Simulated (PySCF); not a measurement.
Species: Cu(AsMe3)(OH), C3H10AsCuO (singlet state).
Bonds: Cu1–As2, Cu1–O15, As2–C3, As2–C4, As2–C5. Hydrogens: H6, H7, H8 on C3; H9, H10, H11 on C4; H12, H13, H14 on C5; H16 on O15.

Level of theory: PBE0-D3(BJ)/def2-SVP geometry optimisation, gas phase in PySCF.

Question: Give the optimised bond lengths and angles.

Answer: 
| bond | length (Å) |
| --- | --- |
| Cu1–As2 | 2.255 |
| Cu1–O15 | 1.786 |
| As2–C3, As2–C4, As2–C5 | 1.943 |
| C3–H6 and 8 like bonds | 1.099 |
| O15–H16 | 0.962 |

Bonds in one row agree within 0.01 Å and their mean is given. A selection of angles:
| angle | degrees |
| --- | --- |
| As2–Cu1–O15 | 177.2 |
| Cu1–As2–C3 | 117.4 |
| C3–As2–C4 | 101.0 |
| As2–C3–H6 | 110.9 |
| As2–C3–H7 | 109.1 |
| H6–C3–H7 | 109.6 |
| H7–C3–H8 | 108.4 |
| Cu1–O15–H16 | 111.1 |

As2 (arsenic bonded to 3 C and Cu) is distorted tetrahedral (angles from 101.0° to 117.4°). All 3 As–C bonds measure 1.943 to 1.944 Å.

PBE0-D3(BJ)/def2-SVP frequencies: not computed here.

The run took 1.9 min wall on one thread of an Intel Xeon Platinum 8375C at 2.90 GHz, no GPU, shared host with 128 logical CPUs at a one-minute load of 61, and the process peaked at 0.72 GiB of memory. That covers the optimisation of the geometry.
